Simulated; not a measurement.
Harmonic frequencies (cm⁻¹) at PBE0-D4/def2-TZVP from the program: 102, 104, 145, 230, 270, 404, 407, 539, 552, 666, 706, 1093, 1137, 1150, 1398, 1458, 1482, 1514, 2027, 2713, 3004, 3049, 3105, 3627.

Each molecule was computed in one conformer, which needn't be the lowest.

Question: Which molecule is it?
A. `CN1BC1F`
B. `NB1NCO1`
C. `C[NH][GaH][SH]`
D. `[SiH3][SiH]1[SiH2]S1`

Answer: C.

Wall times of runs on species here: PBE0-D4/def2-TZVP vibrational analysis (4 runs), 2.7 to 9.2 min each. They ran on 2 to 4 threads of various AMD EPYC and Arm Neoverse processors (where recorded). Some shared hosts; development build.
